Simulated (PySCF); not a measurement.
CH7Si2, charge +1, singlet, geometry from GFN2-xTB (a state made from the parent by changing its charge); DF-CAMB3LYP/3-21G (PySCF).

The PySCF input:
```python
from pyscf import gto, scf, dft

mol = gto.Mole()
mol.atom = '''
    Si    1.62280007    0.32618067   -0.17623239
    C     0.09040904   -0.65242915   -0.48398926
    Si   -1.58603778   -0.01079741    0.38995430
    H     2.51182402    0.05970320    0.94661269
    H     2.00416292    1.46640307   -0.99879399
    H    -0.13260622   -0.69193655   -1.55384696
    H     0.22063429   -1.68534582   -0.14905943
    H    -2.60247708   -0.97497741   -0.00818832
    H    -1.78291980    1.33434507   -0.14118041
    H    -1.27574459   -0.00898211    1.81628538
'''
mol.basis = '3-21g'
mol.charge = 1
mol.verbose = 4
mol.build()

mf = dft.RKS(mol)
mf.xc = 'camb3lyp'
mf = mf.density_fit(auxbasis='def2-universal-jkfit')
mf.kernel()
```

Task: What does PySCF print? Leave out banner, timings and long lists.

Result: 
```
PySCF version 2.14.0

[INPUT] verbose = 4
[INPUT] num. atoms = 10
[INPUT] num. electrons = 40
[INPUT] charge = 1
[INPUT] spin (= nelec alpha-beta = 2S) = 0
[INPUT] symmetry False subgroup None
[INPUT] Mole.unit = angstrom
[INPUT] Symbol           X                Y                Z      unit          X                Y                Z       unit  Magmom
[INPUT]  1 Si     1.622800070000   0.326180670000  -0.176232390000 AA    3.066647687225   0.616392133427  -0.333030951378 Bohr   0.0
[INPUT]  2 C      0.090409040000  -0.652429150000  -0.483989260000 AA    0.170848324785  -1.232912409183  -0.914607148631 Bohr   0.0
[INPUT]  3 Si    -1.586037780000  -0.010797410000   0.389954300000 AA   -2.997177027413  -0.020404147755   0.736906828096 Bohr   0.0
[INPUT]  4 H      2.511824020000   0.059703200000   0.946612690000 AA    4.746659470904   0.112822696760   1.788838730138 Bohr   0.0
[INPUT]  5 H      2.004162920000   1.466403070000  -0.998793990000 AA    3.787319027809   2.771100190521  -1.887447095962 Bohr   0.0
[INPUT]  6 H     -0.132606220000  -0.691936550000  -1.553846960000 AA   -0.250589438214  -1.307570575076  -2.936345193888 Bohr   0.0
[INPUT]  7 H      0.220634290000  -1.685345820000  -0.149059430000 AA    0.416938381788  -3.184842024981  -0.281681498984 Bohr   0.0
[INPUT]  8 H     -2.602477080000  -0.974977410000  -0.008188320000 AA   -4.917968926658  -1.842440282538  -0.015473682220 Bohr   0.0
[INPUT]  9 H     -1.782919800000   1.334345070000  -0.141180410000 AA   -3.369230124064   2.521546737964  -0.266792309054 Bohr   0.0
[INPUT] 10 H     -1.275744590000  -0.008982110000   1.816285380000 AA   -2.410807879996  -0.016973727921   3.432281932252 Bohr   0.0

nuclear repulsion = 139.766373093878
number of shells = 33
number of NR pGTOs = 90
number of NR cGTOs = 49
basis = 3-21g
ecp = {}

******** <class 'pyscf.df.df_jk.DFRKS'> ********
method = DFRKS
initial guess = minao
damping factor = 0
level_shift factor = 0
DIIS = <class 'pyscf.scf.diis.CDIIS'>
diis_start_cycle = 1
diis_space = 8
diis_damp = 0
SCF conv_tol = 1e-09
SCF conv_tol_grad = None
SCF max_cycles = 50
direct_scf = False
XC library pyscf.dft.libxc version 7.1.2
    S. Lehtola, C. Steigemann, M. J. T. Oliveira, and M. A. L. Marques,  SoftwareX 7, 1–5 (2018)
XC functionals = camb3lyp
    T. Yanai, D. P. Tew, and N. C. Handy,  Chem. Phys. Lett. 393, 51 (2004)
radial grids:
    Treutler-Ahlrichs [JCP 102, 346 (1995); DOI:10.1063/1.469408] (M4) radial grids

becke partition: Becke, JCP 88, 2547 (1988); DOI:10.1063/1.454033
pruning grids: <function nwchem_prune>
grids dens level: 3
symmetrized grids: False
atomic radii adjust function: <function treutler_atomic_radii_adjust>
small_rho_cutoff = 0
Set gradient conv threshold to 3.16228e-05
Initial guess from minao.
tot grids = 121136
******** <class 'pyscf.df.df.DF'> ********
auxbasis = def2-universal-jkfit
Create RSH-DF object <pyscf.df.df.DF object> for omega=0.33
******** <class 'pyscf.df.df.DF'> ********
auxbasis = auxmol.basis = def2-universal-jkfit
init E= -617.3786529419
  HOMO = -0.356811313342502  LUMO = -0.116690196454687  gap/eV = 6.53403
cycle= 1 E= -617.610864045073  delta_E= -0.232  |g|= 0.285  |ddm|= 2.48
  HOMO = -0.576659969801512  LUMO = -0.329539317789349  gap/eV = 6.72450
cycle= 2 E= -617.635015600614  delta_E= -0.0242  |g|= 0.174  |ddm|= 0.59
  HOMO = -0.583861560643111  LUMO = -0.291486785674217  gap/eV = 7.95592
cycle= 3 E= -617.643540030379  delta_E= -0.00852  |g|= 0.0519  |ddm|= 0.208
  HOMO = -0.575865126762944  LUMO = -0.282887438910972  gap/eV = 7.97233
cycle= 4 E= -617.644257617394  delta_E= -0.000718  |g|= 0.00734  |ddm|= 0.0542
  HOMO = -0.576807406128487  LUMO = -0.283564059380016  gap/eV = 7.97956
cycle= 5 E= -617.64427779522  delta_E= -2.02e-05  |g|= 0.000954  |ddm|= 0.0112
  HOMO = -0.57699778784035  LUMO = -0.283539488318365  gap/eV = 7.98541
cycle= 6 E= -617.644278287318  delta_E= -4.92e-07  |g|= 0.000335  |ddm|= 0.00218
  HOMO = -0.576970351535008  LUMO = -0.283603002266493  gap/eV = 7.98293
cycle= 7 E= -617.644278342545  delta_E= -5.52e-08  |g|= 4.56e-05  |ddm|= 0.000602
  HOMO = -0.576974838534159  LUMO = -0.28359789101041  gap/eV = 7.98319
cycle= 8 E= -617.64427834548  delta_E= -2.93e-09  |g|= 9.9e-06  |ddm|= 0.00017
  HOMO = -0.576972921715599  LUMO = -0.28359746959306  gap/eV = 7.98315
cycle= 9 E= -617.644278345596  delta_E= -1.17e-10  |g|= 2.41e-06  |ddm|= 3.14e-05
  HOMO = -0.576972792505422  LUMO = -0.28359797017808  gap/eV = 7.98314
Extra cycle  E= -617.644278345605  delta_E= -8.3e-12  |g|= 1.17e-06  |ddm|= 6.78e-06
converged SCF energy = -617.644278345605
```
